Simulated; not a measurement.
The numbers below are computed, except where a source is named.
Se2+, 32 electrons, occupied as [Ar] 3d10 4s2 4d2 (not the ground configuration).

Level of theory: scalar-relativistic Kohn-Sham, r2SCAN, spin-polarised, spherical densities, finite nucleus; open shells are filled with parallel spins first; meta-GGA in the generalised Kohn-Sham scheme; Fermi nuclear charge, rms radius 4.14 fm (a radial shooting solver on a logarithmic mesh with Libxc functionals).

Energy parts (eV):
part                       energy
total                  -66070.587
kinetic                 67424.355
electron-nucleus      -158360.971
Hartree                 27239.672
exchange-correlation    -2373.643

Orbitals (lengths in bohr, moments of r in powers of bohr; <r^-3> diverges for s and p1/2):
| orbital | occ. | eigenvalue (eV) | <r^-3> | <1/r> |
|---|---|---|---|---|
| 1s up | 1 | -12569.94 | - | 34.56 |
| 1s down | 1 | -12569.95 | - | 34.56 |
| 2s up | 1 | -1651.116 | - | 7.649 |
| 2s down | 1 | -1650.992 | - | 7.649 |
| 2p up | 3 | -1453.887 | 1228 | 7.475 |
| 2p down | 3 | -1453.796 | 1228 | 7.476 |
| 3s up | 1 | -249.5955 | - | 2.493 |
| 3s down | 1 | -249.5145 | - | 2.492 |
| 3p up | 3 | -187.1085 | 174.1 | 2.338 |
| 3p down | 3 | -187.0177 | 174.0 | 2.337 |
| 3d up | 5 | -84.3299 | 20.03 | 2.039 |
| 3d down | 5 | -84.1710 | 20.04 | 2.040 |
| 4s up | 1 | -43.0807 | - | 0.7928 |
| 4s down | 1 | -42.1522 | - | 0.8085 |
| 4d up | 2 | -13.7659 | 1.052 | 0.4494 |
| 4d down | 0 | -8.7912 | 1.679 | 0.5379 |

The highest occupied level is 4d up at -13.766 eV. The spin density at the nucleus is -1.651 e/bohr^3 (1s -0.018, 2s -0.181, 3s 0.212, 4s -1.663). The density falls to 0.001 e/bohr^3 at r = 4.34 bohr.

The calculation behind this needed 0.22 s of wall time on one thread (processor not recorded).
